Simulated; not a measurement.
`[CH3][SnH]([AlH2])[SiH3]` + `CB(C)N` → `CB(C)N[SiH3]` + `[CH3][SnH2][AlH2]`  (cleavage of the Si–Sn bond)

Gas-phase electronic energies from the program, PBE0-D4/def2-TZVP geometries. CCSD(T)/CBS is the MP2 limit (def2-TZVPP, def2-QZVPP) plus CCSD(T) − MP2 in def2-TZVPP, frozen cores. Elements past krypton have def2 core potentials. For Sn outer-core shells are correlated without core-valence functions, which leaves a few kJ/mol of doubt a bond. Each species was taken in one conformer, which may not be the lowest.

```csv
species,HF/def2-TZVPP energy (Eh)
`[CH3][SnH]([AlH2])[SiH3]`,-787.32529
`CB(C)N`,-159.65821
`CB(C)N[SiH3]`,-449.78383
`[CH3][SnH2][AlH2]`,-497.20771
```

**Question.** Work out ΔE.

**Answer.** ΔE = (-449.78383) + (-497.20771) − (-787.32529) − (-159.65821) = -0.00804 Eh = -5.0 kcal/mol. CCSD(T)/CBS gives -0.9 kcal/mol.

Largest T1 diagnostic among the species: 0.012.

Leaving LDA and LC-ωPBE aside and taking each functional with its dispersion term where it has one, the values, not all of them listed here, spread over 5.6 kcal/mol, from B97M-V to PBE-D4. LDA lies −1.7 kcal/mol from PBE without D4. In def2-TZVPP, CCSD(T) changes the Hartree–Fock value by +3.2 kcal/mol (the triples alone add +0.4 kcal/mol) and MP2 changes it by +3.2 kcal/mol.

Wall-clock times of runs on species here (10 to 15 atoms): PBE0-D4/def2-TZVPP single point (4 runs), 3.1 to 4.5 s each; PBE0-D4/def2-TZVP vibrational analysis (4 runs), 2.8 to 4.8 min each. They ran on 2 to 4 threads of Arm Neoverse V1 or Intel Xeon Platinum 8488C (where recorded). Some hosts were shared, so the times are rough. The program was a development build.
